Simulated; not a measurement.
A made-up structure of C₂HBCl, doublet:

```
5
angstrom
Cl -0.0408 -1.3649 1.8266
C -1.1440 0.2728 -0.7730
B -0.3734 -0.3321 0.3159
C 0.2949 0.4733 -0.5340
H 1.2951 0.8522 -0.6911
```

It is relaxed with PBE-D4/def2-SVP and then PBE0-D4/def2-TZVP. Atoms count as bonded within 1.22 times the sum of their covalent radii (H–H: 0.88 Å). The end point is not checked to be a true minimum.

Task: Does its bonding change? (A judgement: the text doesn't fix the answer.)

Result: Computed: No: no bond forms or breaks.

Where it ends: The first stage lowers the energy by 1.15 eV in 6 steps. It ends as C₂HBCl ([Cl][B]1[C][CH]1):
Cl1  (-0.237, -1.423, 1.836)
C2  (-0.962, 0.258, -0.688)
B3  (-0.316, -0.421, 0.456)
C4  (0.333, 0.490, -0.544)
H5  (1.213, 0.997, -0.916)
(Å)

Labels in which every atom is bracketed show which atoms are joined, not bond orders.

For scale, one of the runs: PBE0-D4/def2-TZVP relaxation, 136 basis functions, launched by `dft run in.yaml --threads 2 --pin off --events-out ev --progress --plain --max-ram 4352MiB`. Hardware: 2 CPU threads of an Arm Neoverse V1, shared host. Wall time about 24 s.
